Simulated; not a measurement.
```yaml
crystal:
  periodic: [false, false, false]
  atoms:
    - {symbol: C, position_ang: [0.075315, 1.328653, 0.424895]}
    - {symbol: N, position_ang: [-0.077482, 0.099283, 0.187765]}
    - {symbol: C, position_ang: [-1.398520, -0.485058, 0.195847]}
    - {symbol: In, position_ang: [1.781224, -1.329532, -0.251925]}
    - {symbol: Cl, position_ang: [3.289621, 0.548472, -0.364050]}
    - {symbol: H, position_ang: [-0.776026, 1.978762, 0.644305]}
    - {symbol: H, position_ang: [1.080770, 1.744785, 0.403781]}
    - {symbol: H, position_ang: [-1.435157, -1.278180, 0.946189]}
    - {symbol: H, position_ang: [-2.177372, 0.253125, 0.409644]}
    - {symbol: H, position_ang: [-1.587818, -0.945259, -0.776438]}
    - {symbol: H, position_ang: [1.225444, -1.915062, -1.820014]}
basis:
  gaussian: {orbitals: x2c-TZVPPall}
total_charge: -3
hamiltonian: {xc: {name: HSE06}, dispersion: d3bjatm}
accuracy: high
output: {forces: true}
```

```sh
$ dft run in.yaml --threads 2 --pin off --events-out ev --progress --plain --max-ram 22528MiB --backend cuda --devices 0, --max-vram 18GiB
```

Output, abridged:

```
Functional definition: HSE06
4993 factors; integrals over basis functions are off by at most 2.3e-8 eV
134 factors; integrals over basis functions are off by at most 1.6e-9 eV
mean field evaluation 1: about -176208.2196 eV, gradient 7.8e1 eV
mean field evaluation 2: about -176108.9806 eV, gradient 2.0e2 eV
mean field evaluation 4: about -176221.3196 eV, gradient 3.6e1 eV
mean field evaluation 8: about -176226.8982 eV, gradient 8.3e0 eV
mean field evaluation 16: about -176227.3865 eV, gradient 6.2e-1 eV
mean field evaluation 32: about -176227.3879 eV, gradient 6.4e-6 eV
mean field -176227.38794167 eV, -6476.2370556425 hartree, gradient 8.0e-8 eV, S^2 0.000000; 5 other end points of the search recorded, 0 dependent functions left out
reference -176227.38794522 eV, -6476.2370557730 hartree; 47, 47 occupied and 232, 232 virtual orbitals, 4993 factors
Total energy: -176227.58057483 eV, -6476.2441347806 hartree
Relativity: scalar
Atom 0 at     0.075315     1.328653     0.424895 Å, force     0.467260     4.948329     0.968136 eV/Å
Atom 1 at    -0.077482     0.099283     0.187765 Å, force    -0.610874    -5.204630    -0.726672 eV/Å
Atom 2 at    -1.398520    -0.485058     0.195847 Å, force     2.166913     0.129408     0.973410 eV/Å
Atom 3 at     1.781224    -1.329532    -0.251925 Å, force    -0.839900    -2.484405     2.102054 eV/Å
Atom 4 at     3.289621     0.548472    -0.364050 Å, force     1.638613     2.122506    -0.398205 eV/Å
Atom 5 at    -0.776026     1.978762     0.644305 Å, force    -0.105006     0.172746     0.635158 eV/Å
Atom 6 at     1.080770     1.744785     0.403781 Å, force    -0.206882     0.299007    -0.560780 eV/Å
Atom 7 at    -1.435157    -1.278180     0.946189 Å, force    -0.288211     0.096373    -0.298046 eV/Å
Atom 8 at    -2.177372     0.253125     0.409644 Å, force    -0.741009     0.554739    -0.187568 eV/Å
Atom 9 at    -1.587818    -0.945259    -0.776438 Å, force    -0.946970    -0.652765    -1.150373 eV/Å
Atom 10 at     1.225444    -1.915062    -1.820014 Å, force    -0.533934     0.018692    -1.357114 eV/Å
Dipole moment:     1.168855     0.294600     0.034094 e Å
```

In this input the charge is far from anything that the molecule holds. The calculation finished and met its thresholds. The result belongs to that input, not to the molecule as meant.
